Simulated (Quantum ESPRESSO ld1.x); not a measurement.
Task: Species: the francium ion Fr62+. Configuration: [Ar] 3d7. Method: Dirac Kohn-Sham, revPBE, spin-unpolarised, spherical densities, point nucleus; open shells fill j = l - 1/2 first; computed with ld1.x of Quantum ESPRESSO 7.5. Some entries of the table are withheld. Estimate them.

orbital  occ.  eigenvalue (hartree)  <1/r> (bohr^-1)  <r> (bohr)
1s1/2       2                   (1)            111.7     0.01478
2s1/2       2             -831.1761            28.01     0.06120
2p1/2       2             -806.5461            27.89         (2)
2p3/2       4             -698.6955            21.46         (3)
3s1/2       2             -306.7452            10.61         (4)
3p1/2       2             -296.3726            10.51         (5)
3p3/2       4             -269.8613            8.803         (6)
3d3/2       4             -254.4375              (7)         (8)
3d5/2       3             -248.7242              (9)        (10)
4s1/2       0             -156.2071            5.305      0.2999
4p1/2       0             -151.6846            5.239      0.2934
4p3/2       0             -141.9991            4.618      0.3144

Result: 
(1) 1s1/2 eigenvalue (hartree): -3874.7796
(2) 2p1/2 <r> (bohr): 0.04990
(3) 2p3/2 <r> (bohr): 0.05934
(4) 3s1/2 <r> (bohr): 0.1546
(5) 3p1/2 <r> (bohr): 0.1451
(6) 3p3/2 <r> (bohr): 0.1605
(7) 3d3/2 <1/r> (bohr^-1): 8.673
(8) 3d3/2 <r> (bohr): 0.1378
(9) 3d5/2 <1/r> (bohr^-1): 8.311
(10) 3d5/2 <r> (bohr): 0.1425

Cost: the run behind this took 1.5 s of wall time on one thread (processor not recorded).
